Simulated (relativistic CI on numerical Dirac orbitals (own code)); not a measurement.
## Ra72+: computed level list

Computed by Dirac-Coulomb-Breit CI, orbitals from a KLI potential per configuration, a model potential for QED, unscaled Slater integrals (own radial code, finite nucleus).

Configuration list (outside the closed core [Ne]): 3s2 3p4, 3s2 3p3 3d, 3s 3p5, 3p6, 3s 3p4 3d, 3s 3p3 3d2, 3p5 3d, 3s2 3p2 3d 4p, 3s2 3p3 4s, 3s 3p3 3d 4s, 3p5 4s, 3s2 3p3 4p, 3p5 4p, 3s2 3p3 4d, 3s2 3p3 4f, 3s 3p4 4s, 3p4 3d 4p, 3s 3p4 4p, 3s 3p4 4d, 3s 3p4 4f, 3s2 3p3 5s, 3s2 3p3 5p, 3s2 3p2 4s 4p, 3s2 3p3 5d, 3s2 3p3 5f, 3s2 3p3 5g, 3s 3p3 4s2, 3s 3p4 5s, 3s2 3p2 3d2, 3s2 3p 3d3, 3s 3p2 3d3, 3s2 3p 3d2 4s, 3s2 3p 3d2 4p, 3s2 3p 3d2 4d, 3p4 3d2, 3p3 3d3, 3p3 3d2 4s, 3p3 3d2 4p, 3p3 3d2 4d, 3s2 3p2 3d 4s, 3s 3p2 3d2 4s, 3s2 3p 3d 4s2, 3s2 3p 3d 4s 4p, 3s2 3p 3d 4s 4d, 3p4 3d 4s, 3p3 3d 4s2, 3p3 3d 4s 4p, 3p3 3d 4s 4d, 3s2 3p2 4s2, 3s 3p2 3d 4s2, 3s2 3p 4s2 4p, 3s2 3p 4s2 4d, 3s2 3p2 4p2, 3s2 3p 3d 4p2, 3s 3p2 3d 4p2, 3s2 3p 4s 4p2, 3s2 3p 4p3, 3s2 3p 4p2 4d, 3s 3p3 4s 4p, 3s 3p2 3d 4s 4p, 3s 3p2 4s2 4p, 3s 3p2 4s 4p2, 3s 3p2 4s 4p 4d. Double excitations out of closed p, d and f shells are left out; levels of such configurations are missing from the list, as are those of other unlisted configurations, and high levels can miss mixing partners. These lack a partner that the ground configuration has and come out too high: 3s2 3p3 4f, 3s 3p4 4p, 3s 3p4 4d, 3s 3p4 4f, 3s2 3p3 5s.

The lowest level is 3s2 3p4 3P_2, with 67 % of that term; Hund's rules for 3s2 3p4 give 3P with J = 2, in agreement.

```tsv
No.	Configuration	Term	J	E (10³ cm⁻¹)	%	Next component (%)	Lifetime (s)	jj configuration (%)
1	3s2 3p4	3P	2	0.0	67	32 1D		3p3/2^2 (100)
2	3s2 3p4	1S	0	202.9	65	34 3P	4.69e-02	3p3/2^2 (99)
3	3s2 3p3 3d	3D°	2	2370.7	32	29 3F°	6.68e-11	3p3/2 3d3/2 (100)
4	3s2 3p3 3d	3D°	1	2462.7	35	27 3P°	2.96e-11	3p3/2 3d3/2 (99)
5	3s2 3p3 3d	3F°	3	2463.1	27	22 3G°	2.10e-10	3p3/2 3d3/2 (99)
6	3s2 3p3 3d	3P°	0	2464.5	64	24 5D°	3.18e-01	3p3/2 3d3/2 (100)
7	3s2 3p3 3d	3F°	4	3851.4	51	24 5D°	3.35e-08	3p3/2 3d5/2 (100)
8	3s2 3p3 3d	3D°	2	3937.4	34	29 3P°	2.36e-12	3p3/2 3d5/2 (99)
9	3s2 3p3 3d	3D°	3	4117.8	46	20 1F°	7.91e-13	3p3/2 3d5/2 (99)
10	3s2 3p3 3d	3D°	1	4239.6	33	29 3P°	1.23e-12	3p3/2 3d5/2 (99)
11	3s2 3p2 3d2	3F	2	4848.4	41	22 5G	2.15e-11	3p1/2^2 3d3/2^2 (100)
12	3s2 3p2 3d2	3P	0	5112.5	59	25 5D	1.54e-11	3p1/2^2 3d3/2^2 (99)
13	3s2 3p2 3d2	3F	3	6388.0	33	21 5G	1.47e-12	3p1/2^2 3d3/2 3d5/2 (99)
14	3s2 3p2 3d2	3P	2	6499.3	23	19 3F	1.32e-12	3p1/2^2 3d3/2 3d5/2 (99)
15	3s2 3p2 3d2	1G	4	6544.3	26	23 3F	1.26e-12	3p1/2^2 3d3/2 3d5/2 (99)
16	3s2 3p2 3d2	3P	1	6556.5	38	31 5D	1.24e-12	3p1/2^2 3d3/2 3d5/2 (99)
17	3s2 3p4	3P	1	6583.4	99		1.48e-10	3p1/2 3p3/2^3 (99)
18	3s2 3p4	1D	2	6674.8	67	32 3P	1.48e-10	3p1/2 3p3/2^3 (99)
19	3s2 3p2 3d2	3F	4	8014.9	32	16 3G	7.52e-13	3p1/2^2 3d5/2^2 (99)
20	3s2 3p2 3d2	3P	2	8114.7	22	19 3F	6.55e-13	3p1/2^2 3d5/2^2 (99)
21	3s2 3p2 3d2	3P	0	8383.1	62	22 1S	5.83e-13	3p1/2^2 3d5/2^2 (98)
22	3s 3p5	3P°	2	8551.9	85	7 3s2 3p3 3d 3P°	2.80e-13	3s 3p3/2^3 (85)
23	3s 3p5	1P°	1	8722.6	28	21 3s2 3p3 3d 5D°	3.75e-13	3p1/2 3p3/2^2 3d3/2 (54)
24	3s2 3p3 3d	3F°	2	8849.4	44	30 5D°	7.20e-11	3p1/2 3p3/2^2 3d3/2 (98)
25	3s2 3p3 3d	5D°	0	8866.2	55	23 3P°	3.30e-11	3p1/2 3p3/2^2 3d3/2 (99)
26	3s2 3p3 3d	3D°	1	8900.8	39	24 5D°	4.61e-13	3p1/2 3p3/2^2 3d3/2 (77)
27	3s2 3p3 3d	3G°	3	8928.4	36	26 3F°	4.73e-12	3p1/2 3p3/2^2 3d3/2 (99)
28	3s2 3p3 3d	3G°	4	8999.1	50	39 1G°	9.11e-10	3p1/2 3p3/2^2 3d3/2 (100)
29	3s2 3p3 3d	3F°	2	9146.2	68	21 1D°	1.14e-12	3p1/2 3p3/2^2 3d3/2 (98)
30	3s2 3p3 3d	3D°	3	9289.7	35	26 1F°	8.46e-14	3p1/2 3p3/2^2 3d3/2 (99)
31	3s2 3p3 3d	3D°	2	9382.9	33	25 3P°	5.43e-14	3p1/2 3p3/2^2 3d3/2 (88)
32	3s2 3p3 3d	3S°	1	9454.2	29	27 3P°	5.49e-14	3p1/2 3p3/2^2 3d3/2 (88)
33	3s2 3p3 3d	3D°	1	9582.5	33	25 1P°	3.76e-14	3p1/2 3p3/2^2 3d3/2 (78)
34	3s2 3p3 3d	5D°	4	10289.6	53	22 3G°	2.13e-10	3p1/2 3p3/2^2 3d5/2 (100)
35	3s2 3p3 3d	3D°	3	10291.4	53	27 5D°	6.93e-11	3p1/2 3p3/2^2 3d5/2 (99)
36	3s2 3p3 3d	3F°	4	10415.5	71	26 1G°	3.47e-10	3p1/2 3p3/2^2 3d5/2 (99)
37	3s2 3p3 3d	3G°	5	10443.1	100		3.92e-10	3p1/2 3p3/2^2 3d5/2 (100)
38	3s2 3p3 3d	3D°	1	10464.3	48	27 1P°	3.16e-12	3p1/2 3p3/2^2 3d5/2 (99)
39	3s2 3p3 3d	1S°	0	10486.9	56	43 3P°	3.60e-12	3p1/2 3p3/2^2 3d5/2 (99)
40	3s2 3p3 3d	3D°	2	10639.1	44	39 3P°	1.94e-11	3p1/2 3p3/2^2 3d5/2 (99)
41	3s2 3p3 3d	1F°	3	10705.8	36	34 3F°	1.66e-10	3p1/2 3p3/2^2 3d5/2 (99)
42	3s2 3p3 3d	3D°	2	10740.5	48	19 1D°	7.80e-13	3p1/2 3p3/2^2 3d5/2 (98)
43	3s 3p4 3d	5D	2	10764.6	32	24 3D	7.45e-13	3s 3p3/2^2 3d3/2 (93)
44	3s2 3p3 3d	3S°	1	10765.9	40	30 1P°	5.82e-13	3p1/2 3p3/2^2 3d5/2 (97)
45	3s 3p4 3d	5P	1	10805.2	36	20 5D	5.41e-13	3s 3p3/2^2 3d3/2 (93)
46	3s2 3p3 3d	1F°	3	10823.9	46	29 3D°	6.36e-13	3p1/2 3p3/2^2 3d5/2 (98)
47	3s2 3p3 3d	3P°	2	10844.1	46	40 1D°	5.03e-13	3p1/2 3p3/2^2 3d5/2 (97)
48	3s 3p4 3d	5D	3	10857.8	31	20 3F	5.20e-13	3s 3p3/2^2 3d3/2 (94)
49	3s 3p4 3d	3F	4	10914.7	38	25 5F	4.41e-13	3s 3p3/2^2 3d3/2 (94)
50	3s 3p4 3d	3D	1	11066.8	40	12 5P	2.59e-13	3s 3p3/2^2 3d3/2 (75)
51	3s 3p4 3d	3D	2	11145.7	16	16 3s2 3p2 3d2 5G	4.14e-13	3p1/2 3p3/2 3d3/2^2 (54)
52	3s 3p4 3d	3P	0	11175.4	57	13 3s2 3p2 3d2 3P	2.36e-13	3s 3p3/2^2 3d3/2 (74)
53	3s 3p4 3d	3D	1	11201.5	33	23 3s2 3p2 3d2 5F	4.82e-13	3s 3p3/2^2 3d3/2 (55)
54	3s 3p4 3d	3G	3	11212.6	22	21 3F	1.62e-13	3s 3p3/2^2 3d3/2 (69)
55	3s 3p4 3d	3D	2	11250.2	34	16 1D	2.39e-13	3s 3p3/2^2 3d3/2 (83)
56	3s2 3p2 3d2	5G	3	11419.1	27	23 3G	1.24e-13	3p1/2 3p3/2 3d3/2^2 (85)
57	3s2 3p2 3d2	3H	4	11452.0	36	22 1G	2.58e-13	3p1/2 3p3/2 3d3/2^2 (95)
58	3s2 3p2 3d2	5F	1	11466.3	28	20 3s 3p4 3d 3D	8.15e-14	3p1/2 3p3/2 3d3/2^2 (56)
59	3s 3p4 3d	3D	2	11498.1	18	13 1D	5.99e-14	3s 3p3/2^2 3d3/2 (52)
60	3s2 3p2 3d2	3P	1	11824.6	35	23 5D	6.70e-14	3p1/2 3p3/2 3d3/2^2 (89)
61	3s2 3p2 3d2	3F	2	11844.4	25	19 3D	5.60e-14	3p1/2 3p3/2 3d3/2^2 (94)
62	3s2 3p2 3d2	3F	3	11949.8	22	17 3G	3.45e-14	3p1/2 3p3/2 3d3/2^2 (81)
63	3s2 3p2 3d2	3D	1	11967.0	26	23 3P	3.19e-14	3p1/2 3p3/2 3d3/2^2 (81)
64	3s2 3p2 3d2	3D	2	11994.3	20	18 3F	4.19e-14	3p1/2 3p3/2 3d3/2^2 (83)
65	3s2 3p2 3d2	3P	0	12056.4	44	21 5D	2.85e-14	3p1/2 3p3/2 3d3/2^2 (76)
66	3s 3p4 3d	5F	5	12219.1	66	30 3G	6.32e-13	3s 3p3/2^2 3d5/2 (96)
67	3s 3p4 3d	3F	4	12245.3	44	39 5D	5.03e-13	3s 3p3/2^2 3d5/2 (95)
68	3s 3p4 3d	3P	0	12450.2	64	23 1S	3.20e-13	3s 3p3/2^2 3d5/2 (88)
69	3s 3p4 3d	3P	1	12495.8	41	16 1P	2.80e-13	3s 3p3/2^2 3d5/2 (90)
70	3s 3p4 3d	3D	3	12501.8	28	20 1F	3.61e-13	3s 3p3/2^2 3d5/2 (83)
```

Energies count from the lowest computed level; ° marks odd parity; lifetimes are radiative, by E1, M1, E2, M2, E3 decay to levels of this space only. Filled j subshells are mostly left out of the jj labels.

The mean weight of the leading LS term, summed over parents, in these 70 levels is 43 %, and that of the leading jj configuration (from the same eigenvectors) 91 %, so jj coupling describes them better and the LS labels are nominal.

At this charge energies of transitions that change n are usually good to better than 1 %, and those within a shell (Δn = 0) to a few per cent.

LS names give the leading component of a level, which can be under half, so a name can repeat, a term be missing and a line seem to break the LS rules.

Time and hardware: the run behind this took 27 s (wall time) on one thread of Arm Neoverse N1. The host was shared with other jobs.
